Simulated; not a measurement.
Md IV, 98 electrons, occupied as [Xe] 4f14 5d10 5f12 6p6 7s2 (not the ground configuration).

Method: Dirac Kohn-Sham, PBE, spin-unpolarised, spherical densities, finite nucleus; open shells fill j = l - 1/2 first; Fermi nuclear charge, rms radius 5.89 fm (estimated from 0.836 A^(1/3) + 0.57 fm); computed with a radial shooting solver on a logarithmic mesh with Libxc functionals.

Energy parts (hartree):
| part | energy |
|---|---|
| total | -35804.3439 |
| kinetic | 46412.0711 |
| electron-nucleus | -94672.1966 |
| Hartree | 13025.9768 |
| exchange-correlation | -570.1952 |

Orbitals (lengths in bohr, moments of r in powers of bohr; r(max) is where P^2 peaks):
| orbital | occ. | eigenvalue (hartree) | r(max) | <r^4> | <1/r> | <r> | small-component weight |
|---|---|---|---|---|---|---|---|
| 1s1/2 | 2 | -5358.401 | 0.006778 | 1.174e-07 | 146.4 | 0.01181 | 1.59e-01 |
| 2s1/2 | 2 | -1039.445 | 0.04183 | 0.00001510 | 37.89 | 0.04866 | 3.82e-02 |
| 2p1/2 | 2 | -1007.362 | 0.02891 | 8.324e-06 | 37.99 | 0.03877 | 3.85e-02 |
| 2p3/2 | 4 | -781.0441 | 0.03909 | 0.00001881 | 25.42 | 0.05031 | 3.12e-02 |
| 3s1/2 | 2 | -271.0642 | 0.1188 | 0.0005366 | 13.61 | 0.1274 | 1.33e-02 |
| 3p1/2 | 2 | -255.9883 | 0.1092 | 0.0004450 | 13.55 | 0.1188 | 1.33e-02 |
| 3p3/2 | 4 | -202.5830 | 0.1292 | 0.0008031 | 10.21 | 0.1394 | 1.11e-02 |
| 3d3/2 | 4 | -178.8531 | 0.09855 | 0.0004956 | 10.11 | 0.1196 | 1.10e-02 |
| 3d5/2 | 6 | -168.6725 | 0.1037 | 0.0005824 | 9.509 | 0.1255 | 1.05e-02 |
| 4s1/2 | 2 | -73.76427 | 0.2633 | 0.01041 | 5.839 | 0.2746 | 5.00e-03 |
| 4p1/2 | 2 | -66.69165 | 0.2583 | 0.01031 | 5.736 | 0.2712 | 4.91e-03 |
| 4p3/2 | 4 | -52.12973 | 0.2959 | 0.01735 | 4.594 | 0.3103 | 4.07e-03 |
| 4d3/2 | 4 | -40.97161 | 0.2824 | 0.01725 | 4.421 | 0.3037 | 3.85e-03 |
| 4d5/2 | 6 | -38.40117 | 0.2927 | 0.01976 | 4.209 | 0.3148 | 3.66e-03 |
| 4f5/2 | 6 | -23.69644 | 0.2438 | 0.01815 | 3.974 | 0.2970 | 3.31e-03 |
| 4f7/2 | 8 | -22.97820 | 0.2482 | 0.01935 | 3.894 | 0.3023 | 3.23e-03 |
| 5s1/2 | 2 | -18.21218 | 0.5346 | 0.1679 | 2.655 | 0.5568 | 1.75e-03 |
| 5p1/2 | 2 | -15.26406 | 0.5446 | 0.1924 | 2.545 | 0.5725 | 1.65e-03 |
| 5p3/2 | 4 | -11.46117 | 0.6191 | 0.3278 | 2.106 | 0.6541 | 1.33e-03 |
| 5d3/2 | 4 | -7.14148 | 0.6536 | 0.4945 | 1.889 | 0.7121 | 1.11e-03 |
| 5d5/2 | 6 | -6.57873 | 0.6767 | 0.5758 | 1.804 | 0.7394 | 1.04e-03 |
| 6p1/2 | 2 | -2.83932 | 1.190 | 5.376 | 1.021 | 1.311 | 3.73e-04 |
| 6p3/2 | 4 | -2.17114 | 1.384 | 10.16 | 0.8424 | 1.536 | 2.73e-04 |
| 5f5/2 | 6 | -1.79696 | 0.7889 | 2.460 | 1.336 | 0.9833 | 6.05e-04 |
| 5f7/2 | 6 | -1.70895 | 0.8048 | 2.750 | 1.301 | 1.008 | 5.78e-04 |
| 7s1/2 | 2 | -1.05918 | 2.519 | 94.73 | 0.4697 | 2.725 | 9.42e-05 |

The highest occupied level is 7s1/2 at -28.822 eV. Summed over all electrons, <r^2> = 58.13 bohr^2, which gives a Langevin (diamagnetic) susceptibility term of -46 x 10^-6 cm^3/mol. The electron density at the nucleus is 1.327e+07 e/bohr^3. The density falls to 0.001 e/bohr^3 at r = 4.14 bohr.

The run behind this needed 0.21 s on one thread (processor not recorded).
